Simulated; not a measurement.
All-electron atom: Co in [Ar] 3d7 4s2 (the NIST ground configuration). All-electron calculation, scalar-relativistic Kohn-Sham, r2SCAN, spin-polarised, spherical densities, finite nucleus; open shells are filled with parallel spins first; meta-GGA in the generalised Kohn-Sham scheme; Fermi nuclear charge, rms radius 3.7875 fm. Program: a radial shooting solver on a logarithmic mesh with Libxc functionals.

Normalised radial functions P(r) = r R(r), r in bohr:

```
   r/bohr * 3p down, o 3d up, + 4s down (the largest magnitude, 1.13, reaches the edge; | marks zero, & curves that meet)
 0.001854                             &
 0.002787                             &
 0.004192                             &+
 0.006354                             &+
 0.009555                             &+
  0.01437                             o*+
  0.02161                             o &
  0.03276                             o + *
  0.04926                             o+     *
  0.07408                             +o         *
   0.1114                           + | o           *
   0.1689                         +   |     o       *
   0.2539                           + |   *      o
   0.3819                *            |  +              o
   0.5743  *                          |     +                o
   0.8705   *                         | +                   o
    1.309                *     +      |               o
    1.969               +         *   |        o
     2.96               +            *|   o
    4.488                     +       *o
    6.749                           + &
    10.15                             &
```

3p down: eigenvalue -65.304 eV, 1 radial node at r = 0.284 bohr, <r> = 0.819 bohr, 90 % of the charge inside 1.26 bohr. 3d up: eigenvalue -9.972 eV, 0 radial nodes, <r> = 1.04 bohr, 90 % of the charge inside 1.81 bohr. 4s down: eigenvalue -5.404 eV, 3 radial nodes at r = 0.0729, 0.305, 0.963 bohr, <r> = 2.99 bohr, 90 % of the charge inside 4.58 bohr.

The calculation behind this took 0.17 s of wall time on one thread (processor not recorded).
